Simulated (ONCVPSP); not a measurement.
Scattering properties, ONCV potential for protactinium (Pa)

```
Element                 : Pa (Z = 91)
Generator               : ONCVPSP 4.0.1
Type                    : optimised norm-conserving Vanderbilt (ONCV)
Functional              : LDA (Perdew-Wang 92)
Relativity              : scalar-relativistic
Frozen core             : [Xe] 4f14 5d10
Valence charge          : 13
Reference configuration : 5f2 6s2 6p6 6d1 7s2
Partial waves           : 6s+7s: rc 2.20 bohr, ncon 4, nbas 7, qcut 5.1 1/bohr, 3 projectors, debl 1.8 Ha; 6p: rc 1.85 bohr, ncon 5, nbas 8, qcut 4.5 1/bohr, 2 projectors, debl 2.9 Ha; 6d: rc 2.95 bohr, ncon 4, nbas 9, qcut 3.4 1/bohr, 3 projectors, debl 3.7 Ha; 5f: rc 2.15 bohr, ncon 4, nbas 8, qcut 9 1/bohr, 2 projectors, debl 1.6 Ha
Local potential         : polynomial inside 1.55 bohr (lpopt 5, dvloc0 2 Ha)
Core correction         : none
```

The phase is arctan(r·R′/R) of the radial function R(r), unwrapped; energies in Ha, scanned from -3 to 5 Ha. A pole is an energy at which the radial function vanishes at the test radius. The pseudo phase is shifted by a multiple of π to meet the all-electron one at the reference energy, and phase errors are pseudo minus all-electron; the curves can meet again beyond the range given. Levels narrower than the energy grid can be missing from the lists of poles.

| channel | radius (bohr) | reference energy (Ha) | poles, all-electron | poles, pseudo | unbroken range about the reference energy with phases within 0.05 rad | phase error 1 Ha above the reference energy (rad) |
| --- | --- | --- | --- | --- | --- | --- |
| s | 2.23 | -0.16 | -1.30, 4.53 | -1.30, 4.54 | the whole range | +0.000 |
| p | 1.88 | -0.83 | 1.24 | 1.24 | below 3.9 | -0.000 |
| d | 2.99 | -0.09 | 0.48, 3.61 | 0.48, 3.61 | below 1.6 | -0.003 |
| f | 2.18 | -0.09 | 0.25, 4.54 | 0.25, 4.61 | the whole range | +0.000 |

Note: no bound ghost flagged; GHOST(+) flagged for s at 86.9 eV, p at 141.6 eV, d at 267.8 eV.

Phases in the s channel:

```json
{"E (Ha)": "-2.98", "all-electron": "1.192", "pseudo": "1.192"}
{"E (Ha)": "-2.54", "all-electron": "1.000", "pseudo": "1.000"}
{"E (Ha)": "-2.10", "all-electron": "-0.038", "pseudo": "-0.038"}
{"E (Ha)": "-1.66", "all-electron": "-1.352", "pseudo": "-1.352"}
{"E (Ha)": "-1.22", "all-electron": "-1.598", "pseudo": "-1.598"}
{"E (Ha)": "-0.78", "all-electron": "-1.713", "pseudo": "-1.713"}
{"E (Ha)": "-0.34", "all-electron": "-1.815", "pseudo": "-1.815"}
{"E (Ha)": "0.10", "all-electron": "-1.952", "pseudo": "-1.952"}
{"E (Ha)": "0.54", "all-electron": "-2.227", "pseudo": "-2.227"}
{"E (Ha)": "0.98", "all-electron": "-2.978", "pseudo": "-2.978"}
{"E (Ha)": "1.42", "all-electron": "-3.946", "pseudo": "-3.946"}
{"E (Ha)": "1.86", "all-electron": "-4.322", "pseudo": "-4.322"}
{"E (Ha)": "2.30", "all-electron": "-4.476", "pseudo": "-4.476"}
{"E (Ha)": "2.74", "all-electron": "-4.560", "pseudo": "-4.560"}
{"E (Ha)": "3.18", "all-electron": "-4.613", "pseudo": "-4.620"}
{"E (Ha)": "3.62", "all-electron": "-4.652", "pseudo": "-4.652"}
{"E (Ha)": "4.06", "all-electron": "-4.684", "pseudo": "-4.683"}
{"E (Ha)": "4.50", "all-electron": "-4.710", "pseudo": "-4.710"}
{"E (Ha)": "4.94", "all-electron": "-4.736", "pseudo": "-4.735"}
```

The ONCVPSP run behind this needed 5.7 s of wall time on one thread (processor not recorded).
